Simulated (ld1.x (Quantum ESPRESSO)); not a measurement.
# Configuration tests for Hf (TM)

hafnium, norm-conserving Troullier–Martins (Kleinman–Bylander form), made with ld1.x (Quantum ESPRESSO) 7.5 (PBE, fully relativistic). Core [Kr] 4d10 4f14, reference 5s2 5p6 5d2 6s1.5 6p0.5. Waves: 5p (bound): rc 1.85 bohr; 5d (bound): rc 3.00 bohr; 5s (bound): rc 1.40 bohr. Local part: the s channel. Core correction: a·sin(br)/r model core inside 0.95 bohr.

Open shells are filled in proportion to 2j + 1 (rel_dist='average').

Occupied shells without a wave of their own: 6p, 6s. They enter only through the test configuration that unscreens the potential, and ld1.x also counts them in the model core charge.

Energies are relative to the spin-unpolarised reference configuration 5s2 5p6 5d2 6s1.5 6p0.5; without spin polarisation the order of configurations can differ from experiment.

ld1.x takes every shell without a wave as core, so the model core holds the 6p, 6s electrons as well and exchange and correlation see them twice. This cancels in the reference configuration, but the file is broken for other ones, and its errors say nothing about a proper core correction.

| valence configuration | charge | ΔE all-electron (eV) | error AE − PS (meV) |
| --- | --- | --- | --- |
| 5s2 5p6 5d2 6s2 6p0 | 0 | -1.871 | +54 |
| 5s2 5p6 5d2 6s1 6p0 | +1 | 6.109 | -364 |
| 5s2 5p6 5d2 6s0 6p0 | +2 | 20.289 | -1197 |
| 5s2 5p6 5d1 6s0 6p0 | +3 | 42.072 | -1829 |
| 5s2 5p5 5d2 6s2 6p0 | +1 | 39.589 | -188 |
| 5s2 5p6 5d2 6s1.5 6p0 | +0.5 | 1.385 | -109 |
| 5s2 5p6 5d2 6s1 6p1 | 0 | 1.927 | -62 |

These tests converged, but a pseudo level misses the all-electron one widely, so the file describes the atom poorly there or has found another state: 5s2 5p6 5d1 6s0 6p0: empty 6p by 2.6 eV.

The potential misses its own reference levels by up to 0.3 eV.

Cost: the calculation behind this took 2.8 s (wall time) on one thread (processor not recorded).
